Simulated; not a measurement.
Results of a calculation; reference values are marked as such.
Correlation energies from several functionals, in hartree. Species: Ce4+ [Xe]; B4+ 1s1; Mc [Rn] 5f14 6d10 7s2 7p3. Level of theory: non-relativistic Kohn-Sham, LDA (Slater exchange, Perdew-Wang correlation), spin-polarised, spherical densities, point nucleus (a radial shooting solver on a logarithmic mesh with Libxc functionals). Every spin shell is full or empty, so the densities are truly spherical. Functionals are evaluated on that one density, not self-consistently.

functional     Ce4+         B4+       Mc
PW92        -5.4020   -0.040465  -12.518
VWN5        -5.4250   -0.040395  -12.566
PZ          -5.4030   -0.040669  -12.535
Wigner      -2.9147           0  -6.1793
Chachiyo    -5.3358   -0.040041  -12.395
PBE         -3.0230  -0.0061984  -7.6173
LYP         -2.8312           0  -6.3915
PW91        -3.2700  -0.0083089  -8.1357
AM05        -5.0450   -0.035322  -11.885
TPSS        -3.0247           0  -7.6093
r2SCAN      -3.0363           0  -7.6740
B95         -3.7470           0  -9.5411

Timing: 3 timed runs behind this took 0.05 to 0.32 s of wall time each, on one thread (processor not recorded).
